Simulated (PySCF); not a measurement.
Structure problem from calculated spectra and properties.

Formula: C6H15Cl3SSi2.

- 1H NMR: chemical shifts (computed TMS as zero) by class: 1.55 (9 H), 0.88 (3 H), 0.70 (3 H) ppm [GIAO KT3/pcSseg-1]
- Rotational structure: rotational constants A, B, C: 0.685, 0.261, 0.257 GHz [PBE0-D3(BJ)/def2-SVP]
- Triplet: lowest triplet excitation (Tamm–Dancoff): 4.58 eV [TDA PBE0/def2-SVPD]
- Polarisability: 190.3 au [PBE0/def2-SVPD]
- Dipole: 4.05 D [PBE0/def2-SVPD]
- 13C NMR: chemical shifts (computed TMS as zero) by class: 57.5 (1 C), 35.2 (3 C), 10.3 (1 C), 8.9 (1 C) ppm [GIAO KT3/pcSseg-1]

The electronic properties come from PySCF, for the isolated species, density fitting. Levels stand in brackets. NMR shifts are as computed; neighbouring signals can stand in another order in a measured spectrum. The structure is a single PBE0-D3(BJ)/def2-SVP conformer in the gas phase; no vibrational or solvent corrections. NMR classes are plain means over equivalent atoms (diastereotopic ones count apart unless rotation or inversion swaps them), as if these changed places fast.

**Question.** Give a SMILES that accounts for the data.

**Answer.** Numbering: `[CH3:1][C:2]([CH3:3])([CH3:4])[S:5][Si@:6]([CH3:7])([Cl:8])[Si:9]([CH3:10])([Cl:11])[Cl:12]`. Its formula, C6H15Cl3SSi2, gives 0 degrees of unsaturation, so no ring and no π bond. 6 carbons fall into 4 classes; from least to most shielded: sp3 carbon bound to sulfur [C2] (57.5 ppm), methyl carbon [C1/C3/C4] (35.2 ppm, 3 C), Si-methyl carbon [C7] (10.3 ppm), Si-methyl carbon [C10] (8.9 ppm). Hydrogen classes from least to most shielded: 9 H on 3 methyl carbons, C1/C3/C4 (1.55 ppm, a mean of values up to 1.2 ppm apart in this geometry), 3 H on an Si-methyl carbon, C7 (0.88 ppm, a mean of values up to 0.9 ppm apart in this geometry), 3 H on an Si-methyl carbon, C10 (0.70 ppm, a mean of values up to 0.5 ppm apart in this geometry). The optimised geometry has point group C1 and is an asymmetric top. Structure: `CC(C)(C)S[Si@](C)(Cl)[Si](C)(Cl)Cl`. Computed isomers that give other values at the same levels: `CCCCS[Si@](C)(Cl)[Si](C)(Cl)Cl` (13C chemical shifts (computed TMS as zero) by class: 37.0 (1 C), 36.3 (1 C), 25.7 (1 C), 16.7 (1 C), 8.5 (1 C), 2.8 (1 C) ppm). The assignments are read from this structure; whether some other isomer fits the data as well wasn't checked. The mirror image fits equally.

Shape of the structure used: `[CH3:1][C:2]([CH3:3])([CH3:4])[S:5][Si@:6]([CH3:7])([Cl:8])[Si:9]([CH3:10])([Cl:11])[Cl:12]`: C1–C2–S5–Si6 -155°, C2–S5–Si6–C7 75°, S5–Si6–Si9–C10 -31°.

Wall time of the runs with 27 atoms in the input: KT3/pcSseg-1 NMR shielding (2 runs), 48 to 75 s each; TDDFT PBE0/def2-SVPD, 2.4 min; PBE0-D3(BJ)/def2-SVP geometry optimisation, 5.6 min. They ran on 2 threads of AMD EPYC 9R45 or Intel Xeon Platinum 8488C. This isn't a like-for-like benchmark. The hosts were shared with other jobs, which can slow a run.
